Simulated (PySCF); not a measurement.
NMR data simulated for an unnamed compound:

¹H NMR (600 MHz, computed): δ 3.26 (br, 3H), 1.31 (m, 6H), 1.10 (m, 2H), 0.75 (m, 2H), 0.41 (m, 1H).

¹³C{¹H} NMR (computed): δ 12.6 (CH3), 9.3 (CH), 6.2 (CH2).

Relativity neglected, fast rotation and ring inversion assumed for equivalent nuclei, a single conformation, no solvent. σ from GIAO-KT3/pcSseg-1; PBE0-D3(BJ)/def2-SVP geometry; PySCF 2.14.

Chemical shifts δ = σref − σ; ¹H (σ = 31.32 ppm) and ¹³C (σ = 182.31 ppm) vs TMS, all at this level.

Task: Which of these does the molecule contain: an S-methyl group, a three-membered ring, an OH group, an ester?

Result: 
- An S-methyl group: no.
- A three-membered ring: yes.
- An OH group: no.
- An ester: no.

The data belong to `C[P+](C)([AlH3-])C1CC1`, C5H14AlP; they needn't prove each group on their own.

Carbon signals by region: 3 below 50 ppm.

Hydrides on Al or Ga are broadened by the quadrupolar metal nucleus. Splittings by ³¹P in the carbon and heteronuclear signals aren't shown, as no couplings were computed. Shifts are as computed, not scaled to solution data. Of 1313 compounds with measured shifts, 239 miss one by over three times the rms of a fit or turn the order of signals round; such compounds aren't used in these exercises. No couplings were computed; multiplicities are counted from neighbouring protons, with m where these are inequivalent, close in shift, in a saturated or five-membered ring or joined by F or P, and br s for small geminal =CH2 splittings.

A run of the KT3/pcSseg-1 NMR shielding calculation behind this (21 atoms in its input) took 43 s (wall time) on one thread of Arm Neoverse V2, with a peak memory of 0.8 GiB. The host was shared, so the time is rough.
